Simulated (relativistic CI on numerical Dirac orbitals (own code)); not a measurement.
Radial Dirac CI calculation of Nd58+.

Command:

```sh
python run_levels.py task.json out
```

Input:

```
atom Nd  Z=60  charge=58  electrons=2
nucleus A=142  rms_radius_fm=4.9123
hamiltonian dirac-coulomb  breit=on  qed=on  c_scale=1
orbitals kli  potential=per-configuration
slater_scale 1
correlation none
mixing on
grid step=0.02 r_max=2.3
scf mixing=0.4 start=green max_iterations=150 tolerance=2e-08 node_fill=0.05
configurations
  1s2
  1s 2s
  1s 2p
end
```

Output:

```
SCF 1: 1s2
 iter      energy (Ha)   residual   last orbital (Ha)
    1     -3750.387545   8.84e-01  -1894.30511
    2     -3750.474316   5.31e-01  -1878.56780
    3     -3750.522816   1.11e-03  -1855.09224
    4     -3750.522817   2.99e-04  -1855.12467
    5     -3750.522817   1.83e-07  -1855.13646
    6     -3750.522817   7.38e-08  -1855.13646
    7     -3750.522817   1.14e-11  -1855.13646
SCF 2: 1s 2s
 iter      energy (Ha)   residual   last orbital (Ha)
    1     -2362.390525   6.00e-01   -478.33136
    2     -2362.442043   3.60e-01   -473.76783
    3     -2362.468897   1.52e-03   -466.97997
    4     -2362.468961   1.99e-04   -466.97407
    5     -2362.468971   1.09e-06   -466.97291
    6     -2362.468971   1.28e-08   -466.97292
SCF 3: 1s 2p
 iter      energy (Ha)   residual   last orbital (Ha)
    1     -2344.247242   6.08e-01   -453.92689
    2     -2344.314600   3.64e-01   -448.79118
    3     -2344.354180   1.72e-03   -441.15990
    4     -2344.354188   1.96e-04   -441.15416
    5     -2344.354189   9.27e-07   -441.15305
    6     -2344.354189   5.52e-09   -441.15304
orbital energies (Ha): 1s -1855.1365
configuration averages (Ha): Dirac-Coulomb, Breit, QED
  1s2                          -3750.522817    3.009819    4.498936
  1s 2s                        -2362.468971    0.151428    2.638948
  1s 2p                        -2344.354189    0.192030    2.315262
levels: no., configuration, term, J, E (cm-1), weight
   1 1s2                    1S   0                0.0  1.00
   2 1s 2s                  3S   1        303400351.6  1.00
   3 1s 2p                  3P*  1        304112597.2  0.69
   4 1s 2p                  3P*  0        304215732.2  1.00
   5 1s 2s                  1S   0        304227443.5  1.00
   6 1s 2p                  3P*  2        309091425.0  1.00
   7 1s 2p                  1P*  1        309411637.7  0.69
lowest total energy -3743.018642 Ha
end: converged
```

Against the reference input this run has: grid step 0.02. The reference run ends at -3743.018699 Ha with Breit and QED terms.
